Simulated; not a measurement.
Species: Rf2+. Configuration: [Rn] 5f14 7s2 (the NIST ground configuration). All-electron calculation, scalar-relativistic Kohn-Sham, exchange-only PBE, spin-polarised, spherical densities, point nucleus. Program: a radial shooting solver on a logarithmic mesh with Libxc functionals.

Normalised radial functions P(r) = r R(r), r in bohr:

```
   r/bohr * 6s, o 6p, + 7s (the largest magnitude, 1.14, reaches the edge; | marks zero, & curves that meet)
0.0008994                             o+*
 0.001055                             o+ *
 0.001229                             o+ *
 0.001442                             o+ *
 0.001679                             o+ *
  0.00197                             o+ *
 0.002293                             o+  *
 0.002691                             o+  *
 0.003133                             |&  *
 0.003677                             |&  *
  0.00428                             |&  *
 0.005023                             |&  *
 0.005847                             |& *
 0.006862                             |+o*
 0.007988                             |+&
 0.009374                             |+&
  0.01091                             +* o
  0.01281                             &  o
  0.01503                           *+|   o
   0.0175                          * +|   o
  0.02053                         * + |   o
   0.0239                        *  + |    o
  0.02805                       *   + |   o
  0.03265                        *  + |   o
  0.03832                         * + |  o
  0.04461                           *+|o
  0.05235                            o&
  0.06095                          o  |+ *
  0.07152                        o    | +   *
  0.08326                       o     |  +    *
  0.09771                       o     |  +   *
   0.1137                        o    | +  *
   0.1335                           o &
   0.1554                        *  + | o
   0.1824                   *     +   |     o
   0.2123                   *     +   |       o
   0.2491                      *    + |       o
     0.29                             &   o
   0.3403                           o |  +     *
   0.3994                    o        |    +        *
    0.465                 o           |    +        *
   0.5456                  o          | +     *
   0.6352                       o  *+ |
   0.7454              *        +     |  o
   0.8678      *              +       |           o
    1.018  *                  +       |                  o
    1.186   *                     +   |                      o
    1.391         *                   |+                     o
     1.62               *             |      +            o
    1.901                    *        |           +  o
    2.213                        *    |         o     +
    2.597                           * |     o          +
    3.023                            *|  o           +
    3.547                             *o          +
     4.13                             *o       +
    4.846                             &    +
    5.642                             &  +
    6.621                             &+
    7.708                             &
    9.045                             &
```

6s: eigenvalue -95.133 eV, 5 radial nodes at r = 0.0120, 0.0513, 0.133, 0.289, 0.612 bohr, <r> = 1.14 bohr, 90 % of the charge inside 1.61 bohr. 6p: eigenvalue -50.564 eV, 4 radial nodes at r = 0.0504, 0.143, 0.322, 0.708 bohr, <r> = 1.44 bohr, 90 % of the charge inside 2.08 bohr. 7s: eigenvalue -19.574 eV, 6 radial nodes at r = 0.0120, 0.0512, 0.133, 0.287, 0.595, 1.35 bohr, <r> = 2.86 bohr, 90 % of the charge inside 4.09 bohr.

The calculation behind this took 0.38 s (wall time) on one thread (processor not recorded).
